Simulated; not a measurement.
Co2+, 25 electrons, occupied as [Ne] 3s2 3p5 3d7 4p1 (not the ground configuration). Calculated with a radial shooting solver on a logarithmic mesh with Libxc functionals: Dirac Kohn-Sham, PBE, spin-unpolarised, spherical densities, finite nucleus; open shells fill j = l - 1/2 first; Fermi nuclear charge, rms radius 3.7875 fm.

Radial electron density D(r) = 4 pi r^2 rho(r):

```
   r/bohr * D(r) (the largest magnitude, 35.5, reaches the edge; | marks zero)
 0.008189 |           *
  0.01075 |                 *
    0.014 |                        *
  0.01837 |                                 *
  0.02411 |                                          *
   0.0314 |                                                *
  0.04121 |                                                  *
   0.0541 |                                              *
  0.07044 |                                        *
  0.09246 |                                       *
   0.1214 |                                             *
    0.158 |                                                      *
   0.2074 |                                                     *
   0.2723 |                                       *
   0.3545 |                         *
   0.4653 |                      *
   0.6059 |                           *
   0.7953 |                        *
    1.044 |              *
    1.359 |      *
    1.784 |  *
    2.342 |*
     3.05 |*
    4.003 *
    5.254 *
    6.841 *
```

D(r) has 3 maxima, at r = 0.0390, 0.180, 0.651 bohr, and minima at 0.0853, 0.423 bohr, inside which lie 2.11, 10.81 electrons.

The run behind this took 0.12 s of wall time on one thread (processor not recorded).
